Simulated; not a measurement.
Species: Pm XIV. Configuration: [Kr] 4d9 4f1 5s2 (not the ground configuration). All-electron calculation, scalar-relativistic Kohn-Sham, PBE, spin-polarised, spherical densities, finite nucleus; open shells are filled with parallel spins first (spin-orbit coupling, left out, can overturn this in heavy ions); Fermi nuclear charge, rms radius 4.962 fm. Program: a radial shooting solver on a logarithmic mesh with Libxc functionals.

Radial electron density D(r) = 4 pi r^2 rho(r):

```
   r/bohr * D(r) (the largest magnitude, 106, reaches the edge; | marks zero)
 0.003129 |         *
 0.003556 |           *
 0.004074 |              *
  0.00463 |                 *
 0.005305 |                    *
 0.006078 |                       *
 0.006908 |                          *
 0.007914 |                              *
 0.009067 |                                 *
  0.01031 |                                    *
  0.01181 |                                      *
  0.01353 |                                        *
  0.01537 |                                         *
  0.01761 |                                         *
  0.02018 |                                        *
  0.02293 |                                      *
  0.02628 |                                     *
   0.0301 |                                    *
  0.03421 |                                    *
   0.0392 |                                      *
  0.04491 |                                          *
  0.05104 |                                               *
  0.05848 |                                                   *
  0.06646 |                                                      *
  0.07614 |                                                      *
  0.08724 |                                                   *
  0.09915 |                                               *
   0.1136 |                                          *
   0.1301 |                                        *
   0.1479 |                                         *
   0.1695 |                                             *
   0.1942 |                                               *
   0.2207 |                                              *
   0.2528 |                                        *
   0.2896 |                              *
   0.3292 |                      *
   0.3771 |                 *
   0.4321 |                 *
   0.4911 |                   *
   0.5626 |                   *
   0.6446 |                 *
   0.7326 |             *
   0.8394 |        *
    0.954 |     *
    1.093 |  *
    1.252 | *
    1.423 |*
     1.63 |*
    1.868 *
    2.123 *
    2.432 *
    2.787 *
    3.167 *
```

D(r) has 4 maxima, at r = 0.0161, 0.0714, 0.200, 0.541 bohr, and minima at 0.0308, 0.132, 0.405 bohr, inside which lie 1.94, 11.19, 29.14 electrons.

Cost: the calculation behind this took 0.28 s of wall time on one thread (processor not recorded).
